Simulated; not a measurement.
Reaction (formal exchange of groups at the Si–C bond): `Cl[SiH2]/C=C\[Si](Cl)(Cl)Cl` + `NC[SiH3]` → `NC([SiH3])[SiH2]Cl` + `C=C[Si](Cl)(Cl)Cl`

Program: an electronic-structure code. Geometries: PBE0-D4/def2-TZVP. ΔE: electronic, gas phase. CCSD(T)/CBS is the MP2 limit (def2-TZVPP, def2-QZVPP) plus CCSD(T) − MP2 in def2-TZVPP, frozen cores. DFT in def2-TZVPP. One conformer a species, not always the lowest.

| level | ΔE (kJ/mol) |
| --- | --- |
| PBE0-D4 | -11.8 |
| PBE | -13.4 |

Task: What does CCSD(T)/CBS give? (Estimate.)

Result: Computed: -12.4 kJ/mol. The listed levels differ from it by 0.6, -1.0 kJ/mol.

Largest T1 diagnostic among the species: 0.011.

CCSD(T)/CBS has its own doubt, a few kJ/mol and more with outer-core shells, so smaller differences from it don't rank the levels.

Wall times of runs on species here: PBE0-D4/def2-TZVP vibrational analysis (2 runs), 81 s to 2.8 min each. They ran on 2 to 4 threads of Arm Neoverse V2. Shared hosts; development build.
